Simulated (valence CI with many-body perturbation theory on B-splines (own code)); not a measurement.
# Level structure of Fl⁷²⁺

Computed by valence CI with perturbative core correlation (CI+MBPT): six valence electrons over a frozen Dirac-Fock core [Kr], radial functions for each j: 7 s, 7 p, 8 d, 6 f, 4 g, 1 h, with the one-electron correlation potential Σ1, the two-electron term Σ2, the three-electron term Σ3, Breit, model QED; selected CI, second order for the rest, scaled by the run's own slope (own B-spline code, finite nucleus).

The last digits are not significant, and no measured levels were compared; by estimate large intervals hold to a few tenths of a per cent, small ones and those within an open d or f shell to about a per cent. Among the levels kept, up to 480 cm⁻¹ of a level comes from second order outside the variational space, and about a tenth of that is noise between levels of different J, which matters for small intervals. The list stops below the first excitations out of the core. Only levels of the ground parity were solved; by the run's estimate the other parity begins above the list, which can be wrong where configurations are misplaced. The start configuration was taken from a lighter ion of the sequence.

Levels 1 to 15 of 15, with energies above the lowest level, (4d3/2^4 4d5/2^2) J=4. "Leading %" is the weight of the configuration and term that name the level; weights of strongly mixed levels are sums over their largest components and can fall short, and the name can then belong to a minority configuration. In the jj column 3d3/2^4 stands for four electrons in 3d with j = 3/2. Lifetimes count E1, E2, E3, M1 and M2 decay at the calculated energies, and are blank where another channel may lead or the interval is too uncertain; long ones can be off by a factor of two.

```csv
No.,Configuration,Term,J,E (cm⁻¹),Leading %,Leading jj,Lifetime,Second component
1,4d⁶,³F,4,0,43,4d3/2^4 4d5/2^2 (99 %),,22 % 4d⁶ ⁵D
2,4d⁶,³P,2,46404,34,4d3/2^4 4d5/2^2 (99 %),54.9 s,23 % 4d⁶ ³D
3,4d⁶,³P,0,165260,60,4d3/2^4 4d5/2^2 (99 %),126 ms,31 % 4d⁶ ¹S
4,4d⁶,⁵D,3,1327300,51,4d3/2^3 4d5/2^3 (99 %),17.7 ns,31 % 4d⁶ ³F
5,4d⁶,⁵D,4,1328300,47,4d3/2^3 4d5/2^3 (99 %),20.6 ns,23 % 4d⁶ ³H
6,4d⁶,⁵D,1,1356300,38,4d3/2^3 4d5/2^3 (99 %),15.0 ns,32 % 4d⁶ ³P
7,4d⁶,³G,5,1375900,63,4d3/2^3 4d5/2^3 (100 %),94.4 ns,37 % 4d⁶ ³H
8,4d⁶,³H,6,1378600,62,4d3/2^3 4d5/2^3 (100 %),68.0 μs,38 % 4d⁶ ¹I
9,4d⁶,³F,2,1416900,46,4d3/2^3 4d5/2^3 (99 %),33.4 ns,28 % 4d⁶ ³P
10,4d⁶,³D,3,1427200,35,4d3/2^3 4d5/2^3 (99 %),60.9 ns,23 % 4d⁶ ³G
11,4d⁶,³P,0,1469300,50,4d3/2^3 4d5/2^3 (99 %),,44 % 4d⁶ ¹S
12,4d⁶,³P,1,1508500,77,4d3/2^3 4d5/2^3 (99 %),41.6 ns,19 % 4d⁶ ³D
13,4d⁶,¹G,4,1510800,51,4d3/2^3 4d5/2^3 (99 %),1.56 μs,25 % 4d⁶ ³F
14,4d⁶,³F,3,1515300,59,4d3/2^3 4d5/2^3 (100 %),97.2 ns,36 % 4d⁶ ¹F
15,4d⁶,¹D,2,1519700,33,4d3/2^3 4d5/2^3 (99 %),303 ns,26 % 4d⁶ ³P
```

The ionisation energy to 4d⁵ ²D5/2 of the next ion comes out as 5509.9 eV. All 15 levels together are meant to be complete up to 2123900 cm⁻¹.

The run behind this took 13 min (wall time) on one thread of Intel Xeon at 2.3 GHz. The host was shared, so the time is rough.
